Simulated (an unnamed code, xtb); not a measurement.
One start relaxed at several levels (xtb for GFN2-xTB, else the unnamed code in def2-TZVP with def2 ECPs; the unnamed code runs restricted): Sb(Me)3 (intended: SMILES [CH3][Sb]([CH3])[CH3]), torsions set: C2-Sb1-C6-H7 = 180 deg, C2-Sb1-C10-H11 = 0 deg.

```xyz
13

Sb     0.3791     0.8076     0.8389
C      1.7387    -0.1196    -0.5862
H      2.7605     0.1819    -0.3887
H      1.4695     0.1876    -1.5903
H      1.6698    -1.1985    -0.5083
C     -1.0977     1.2732    -0.6814
H     -1.9451     1.7745    -0.2267
H     -1.4430     0.3609    -1.1546
H     -0.6552     1.9223    -1.4311
C     -0.5968    -1.0601     1.3639
H     -0.1578    -1.8796     0.8016
H     -1.6570    -0.9966     1.1371
H     -0.4651    -1.2533     2.4260
```
Charge 0, spin multiplicity 1.

Bonds are judged by distance (1.2 times the sum of covalent radii, 1.32 for bridging hydrogen, 1.5 where pieces are held stiffly; atoms across a flat four-ring of two O, N, S or halogen bridges, and doubly bridged s-block atoms, are not joined).

```tsv
level	first stationary point	lowering from it (kcal/mol)	final structure	point group	C–Sb bonds (Å)	C–H bonds (Å)	lowest mode (cm⁻¹)	rough cost (core-s, shared machine)
GFN2-xTB	minimum	0.0	same bonds	C3v	2.169	1.084 to 1.085	76	-
PBE	minimum	0.0	same bonds	C3v	2.184	1.098	105	600
B3LYP (VWN5)	minimum	0.0	same bonds	C3v	[?]	[?]	[?]	1000
```

Estimate the withheld B3LYP (VWN5) entries.


- B3LYP (VWN5), C–Sb bonds (Å): 2.183
- B3LYP (VWN5), C–H bonds (Å): 1.090
- B3LYP (VWN5), lowest mode (cm⁻¹): 109
